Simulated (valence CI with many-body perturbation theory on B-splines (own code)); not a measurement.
## Level structure of Mc XII

Method: valence CI with perturbative core correlation (CI+MBPT): four valence electrons over a frozen Dirac-Fock core [Rn] 5f14, radial functions for each j: 7 s, 7 p, 8 d, 6 f, 4 g, 1 h, with the one-electron correlation potential Σ1, the two-electron term Σ2, the three-electron term Σ3, Breit, model QED; selected CI, second order for the rest, scaled by the run's own slope (own B-spline code, finite nucleus).

No measured spectrum was set against this ion. As an estimate, terms of the open shell hold to 2 to 4 % of their energy, and close levels can change places. Excitations out of the core, of the other parity, are not computed and may begin above about 44.4 eV (a cautious bound); beyond it only levels of the ground parity were kept, without lifetimes. The start configuration was taken from a lighter ion of the sequence.

Levels 46 to 83 of 83, with energies above the lowest level, (6d3/2^4) J=0. "Leading %" is the weight of the configuration and term that name the level; weights of strongly mixed levels are sums over their largest components and can fall short. In the jj column 3d3/2^4 stands for four electrons in 3d with j = 3/2.

```csv
No.,Configuration,Term,J,E (cm⁻¹),Leading %,g,Second component,Leading jj
46,6d³7s,³P,0,268200,96,,,6d3/2^2 6d5/2 7s (94 %)
47,6d³7s,⁵P,3,277430,51,1.454,31 % 6d³7s ³D,6d3/2^2 6d5/2 7s (83 %)
48,6d³7s,³F,2,289760,34,1.054,20 % 6d³7s ³P,6d3/2^2 6d5/2 7s (92 %)
49,6d³7s,⁵F,4,299510,51,1.211,20 % 6d³7s ³G,6d3/2 6d5/2^2 7s (89 %)
50,6d³7s,⁵F,5,302770,51,1.221,38 % 6d³7s ³H,6d3/2 6d5/2^2 7s (92 %)
51,6d³7s,³F,3,307690,38,1.118,21 % 6d³7s ⁵F,6d3/2 6d5/2^2 7s (92 %)
52,6d³7s,³P,1,310630,43,1.642,33 % 6d³7s ⁵P,6d3/2 6d5/2^2 7s (95 %)
53,6d³7s,³D,2,311050,35,1.320,32 % 6d³7s ⁵P,6d3/2 6d5/2^2 7s (96 %)
54,6d³7s,³H,6,315270,99,1.166,,6d3/2 6d5/2^2 7s (99 %)
55,6d³7s,³F,3,315690,41,1.245,25 % 6d³7s ⁵P,6d3/2 6d5/2^2 7s (89 %)
56,6d³7s,³F,4,315920,46,1.057,34 % 6d³7s ³H,6d3/2 6d5/2^2 7s (98 %)
57,6d³7s,³P,1,320740,52,1.027,33 % 6d³7s ³D,6d3/2 6d5/2^2 7s (93 %)
58,6d³7s,³P,0,323910,96,,,6d3/2 6d5/2^2 7s (94 %)
59,6d³7s,³D,3,324410,51,1.227,43 % 6d³7s ³F,6d3/2 6d5/2^2 7s (96 %)
60,6d³7s,¹H,5,324810,66,1.022,30 % 6d³7s ³H,6d3/2 6d5/2^2 7s (96 %)
61,6d³7s,³P,2,326460,36,1.198,18 % 6d³7s ¹D,6d3/2 6d5/2^2 7s (91 %)
62,6d³7s,³F,4,326500,76,1.196,13 % 6d³7s ¹G,6d3/2 6d5/2^2 7s (97 %)
63,6d³7p,³F°,2,328090,39,0.696,33 % 6d³7p ⁵G°,6d3/2^3 7p1/2 (96 %)
64,6d³7s,³F,2,332330,34,0.997,30 % 6d³7s ¹D,6d3/2 6d5/2^2 7s (93 %)
65,6d³7s,¹F,3,335130,67,1.031,10 % 6d³7s ³F,6d3/2 6d5/2^2 7s (91 %)
66,6d³7p,³D°,1,338320,42,0.711,22 % 6d³7p ⁵F°,6d3/2^3 7p1/2 (95 %)
67,6d³7s,³D,1,347210,77,0.630,14 % 6d³7s ¹P,6d3/2 6d5/2^2 7s (96 %)
68,6d³7s,³D,2,348440,41,1.213,27 % 6d³7s ³P,6d3/2 6d5/2^2 7s (84 %)
69,6d³7s,³G,5,359520,53,1.218,27 % 6d³7s ⁵F,6d5/2^3 7s (93 %)
70,6d³7s,³F,4,372070,40,1.102,30 % 6d³7s ¹G,6d5/2^3 7s (97 %)
71,6d³7s,³D,2,378680,30,1.253,28 % 6d³7s ¹D,6d5/2^3 7s (84 %)
72,6d³7s,³D,1,381690,38,0.953,32 % 6d³7s ¹P,6d5/2^3 7s (93 %)
73,6d³7s,³D,3,387300,59,1.279,15 % 6d³7s ¹F,6d5/2^3 7s (92 %)
74,6d³7s,¹D,2,395580,47,1.056,16 % 6d³7s ³P,6d5/2^3 7s (91 %)
75,6d²7s²,³F,2,413750,74,0.759,20 % 6d²7s² ¹D,6d3/2^2 7s^2 (95 %)
76,6d²7s²,³P,0,437310,72,,25 % 6d²7s² ¹S,6d3/2^2 7s^2 (95 %)
77,6d²7s²,³F,3,465070,98,1.083,,6d3/2 6d5/2 7s^2 (98 %)
78,6d²7s²,³P,2,476980,48,1.185,31 % 6d²7s² ¹D,6d3/2 6d5/2 7s^2 (96 %)
79,6d²7s²,¹G,4,479830,63,1.087,34 % 6d²7s² ³F,6d3/2 6d5/2 7s^2 (95 %)
80,6d²7s²,³P,1,480690,97,1.500,,6d3/2 6d5/2 7s^2 (97 %)
81,6d²7s²,³F,4,526270,64,1.162,34 % 6d²7s² ¹G,6d5/2^2 7s^2 (95 %)
82,6d²7s²,³P,2,535140,46,1.221,46 % 6d²7s² ¹D,6d5/2^2 7s^2 (97 %)
83,6d²7s²,¹S,0,560900,72,,25 % 6d²7s² ³P,6d5/2^2 7s^2 (96 %)
```

Timing: the run behind this took 12 min of wall time on one thread of Intel Xeon at 2.3 GHz. The host was shared with other jobs.
